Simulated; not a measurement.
Po35+, configuration [Kr] 4d10 4f3.

Calculated with a radial shooting solver on a logarithmic mesh with Libxc functionals: Dirac Kohn-Sham, BP86, spin-unpolarised, spherical densities, finite nucleus; open shells fill j = l - 1/2 first; Fermi nuclear charge, rms radius 5.5628 fm.

Energy parts (hartree):
part                       energy
total                 -21574.6771
kinetic                25427.8550
electron-nucleus      -52290.1348
Hartree                 5642.1111
exchange-correlation    -354.5084

Orbitals (lengths in bohr, moments of r in powers of bohr):
orbital  occ.  eigenvalue (hartree)  <1/r>      <r>       <r^4>
1s1/2       2             -3468.912  105.1  0.01554   3.138e-07
2s1/2       2             -666.2207  26.11  0.06468  0.00004451
2p1/2       2             -642.6196  26.08  0.05291  0.00002606
2p3/2       4             -552.3502  20.52  0.06209  0.00004326
3s1/2       2             -198.9419  9.611   0.1675    0.001567
3p1/2       2             -188.2731  9.521   0.1581    0.001348
3p3/2       4             -167.8015  8.072   0.1743    0.001938
3d3/2       4             -150.3511  7.959   0.1512    0.001254
3d5/2       6             -146.0288  7.642   0.1561    0.001395
4s1/2       2             -79.96012  4.331   0.3522     0.02749
4p1/2       2             -75.25927  4.243   0.3497     0.02764
4p3/2       4             -69.39192  3.755   0.3773     0.03694
4d3/2       4             -61.79325  3.614   0.3693     0.03627
4d5/2       6             -60.60848  3.508   0.3771     0.03919
4f5/2       3             -51.18881  3.302   0.3519     0.03220
4f7/2       0             -50.85917  3.264   0.3553     0.03326

The highest occupied level is 4f5/2 at -1392.9 eV. The density falls to 0.001 e/bohr^3 at r = 1.08 bohr. Summed over all electrons, <r^2> = 3.806 bohr^2, which gives a Langevin (diamagnetic) susceptibility term of -3.01 x 10^-6 cm^3/mol. For comparison, the ionisation energy in NIST's Atomic Spectra Database is 1440 eV (theoretical). In exact Kohn-Sham theory the highest level is minus the ionisation energy; the functional's error, spin-orbit coupling or QED terms that a run lacks, the filling of open shells and the uncertainty of a tabulated value can all part the two.

Beside tabulated values, note that spin-unpolarised runs miss the spin-polarisation part of the exchange energy of open shells.

Cost: the calculation behind this took 0.1 s on one thread (processor not recorded).
